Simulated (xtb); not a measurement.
xtb input (GFN2-xTB):

```bash
xtb mol.xyz --gfn 2 --sp --chrg -1 --uhf 0
```
mol.xyz:
```
3

Sn     0.16484965    -0.14481094     0.21959768
O      0.90798272     0.13659776    -1.48342674
F     -1.72292714     0.68308500     0.09861446
```

End of the output:

```
         :::::::::::::::::::::::::::::::::::::::::::::::::::::
         ::                     SUMMARY                     ::
         :::::::::::::::::::::::::::::::::::::::::::::::::::::
         :: total energy             -11.176464473337 Eh    ::
         :: gradient norm              0.046413406902 Eh/a0 ::
         :: HOMO-LUMO gap              3.671837858177 eV    ::
         ::.................................................::
         :: SCC energy               -11.180394653017 Eh    ::
         :: -> isotropic ES            0.221505585081 Eh    ::
         :: -> anisotropic ES          0.013258784503 Eh    ::
         :: -> anisotropic XC         -0.003272885796 Eh    ::
         :: -> dispersion             -0.001446877606 Eh    ::
         :: repulsion energy           0.003930179680 Eh    ::
         :: add. restraining           0.000000000000 Eh    ::
         :: total charge              -1.000000000000 e     ::
         :::::::::::::::::::::::::::::::::::::::::::::::::::::

           -------------------------------------------------
          |                Property Printout                |
           -------------------------------------------------

    * Orbital Energies and Occupations

         #    Occupation            Energy/Eh            Energy/eV
      -------------------------------------------------------------
         1        2.0000           -0.5467934             -14.8790
         2        2.0000           -0.4762892             -12.9605
         3        2.0000           -0.3360362              -9.1440
         4        2.0000           -0.2133757              -5.8062
         5        2.0000           -0.2124245              -5.7804
         6        2.0000           -0.2098782              -5.7111
         7        2.0000           -0.1411560              -3.8411
         8        2.0000           -0.1347348              -3.6663
         9        2.0000           -0.1238378              -3.3698 (HOMO)
        10                          0.0110998               0.3020 (LUMO)
        11                          0.0906002               2.4654
Note: The following floating-point exceptions are signalling: IEEE_DENORMAL
normal termination of xtb
        12                          0.1438129               3.9133
        13                          0.1636432               4.4530
        14                          0.2030253               5.5246
        15                          0.2376526               6.4669
        16                          0.3158041               8.5935
        17                          0.5607439              15.2586
      -------------------------------------------------------------
                  HL-Gap            0.1349376 Eh            3.6718 eV
             Fermi-level           -0.0563690 Eh           -1.5339 eV

     #   Z          covCN         q      C6AA      α(0)
     1  50 Sn       1.471     0.271   465.558    46.620
     2   8 O        0.776    -0.720    29.311     7.256
     3   9 F        0.695    -0.551    15.600     4.663

 Mol. C6AA /au·bohr⁶  :        916.112155
 Mol. C8AA /au·bohr⁸  :      77761.609449
 Mol. α(0) /au        :         58.539748

Wiberg/Mayer (AO) data.
largest (>0.10) Wiberg bond orders for each atom

 ---------------------------------------------------------------------------
     #   Z sym  total        # sym  WBO       # sym  WBO       # sym  WBO
 ---------------------------------------------------------------------------
     1  50 Sn   2.714 --     2 O    1.946     3 F    0.769
     2   8 O    1.988 --     1 Sn   1.946
     3   9 F    0.811 --     1 Sn   0.769
 ---------------------------------------------------------------------------

Topologies differ in total number of bonds
Writing topology from bond orders to xtbtopo.mol

molecular dipole:
                 x           y           z       tot (Debye)
 q only:        0.644      -0.972       2.028
   full:        0.581      -1.156       2.635       7.462
molecular quadrupole (traceless):
                xx          xy          yy          xz          yz          zz
 q only:       -4.649       2.963       5.837       5.748       0.536      -1.187
  q+dip:       -5.295       3.182       6.230       6.384       0.326      -0.935
   full:       -5.460       4.098       8.967       8.250       1.688      -3.507

           -------------------------------------------------
          | TOTAL ENERGY              -11.176464473337 Eh   |
          | GRADIENT NORM               0.046413406902 Eh/α |
          | HOMO-LUMO GAP               3.671837858177 eV   |
           -------------------------------------------------

------------------------------------------------------------------------
------------------------------------------------------------------------
 total:
 SCF:
```
